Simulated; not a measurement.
Ra, configuration [Rn] 7s2. All-electron calculation, Dirac Kohn-Sham, RPBE, spin-unpolarised, spherical densities, finite nucleus; Fermi nuclear charge, rms radius 5.7211 fm. Program: a radial shooting solver on a logarithmic mesh with Libxc functionals.

Normalised radial functions P(r) = r R(r) (large component), r in bohr:

r           5d3/2    6p1/2
0.003386   0.0008   0.0256
0.005515   0.0025   0.0436
0.008985   0.0079   0.0733
0.01452    0.0246   0.1139
0.02365    0.0725   0.1480
0.03853    0.1859   0.1162
0.06277    0.3655  -0.0456
0.1023     0.4180  -0.2069
0.1653    -0.0193  -0.0054
0.2692    -0.6176   0.2942
0.4386    -0.0845  -0.1611
0.7145     1.0399  -0.3738
1.164      0.9338   0.4942
1.881      0.2648   0.8255
3.064      0.0204   0.3389
4.992      0.0003   0.0424
8.132      0.0000   0.0010
13.25      0.0000   0.0000

5d3/2: eigenvalue -72.120 eV, 2 radial nodes at r = 0.163, 0.454 bohr, <r> = 0.979 bohr, 90 % of the charge inside 1.44 bohr. 6p1/2: eigenvalue -20.719 eV, 4 radial nodes at r = 0.0564, 0.166, 0.391, 0.909 bohr, <r> = 1.92 bohr, 90 % of the charge inside 2.77 bohr.

Run time: the run behind this needed 0.17 s of wall time on one thread (processor not recorded).
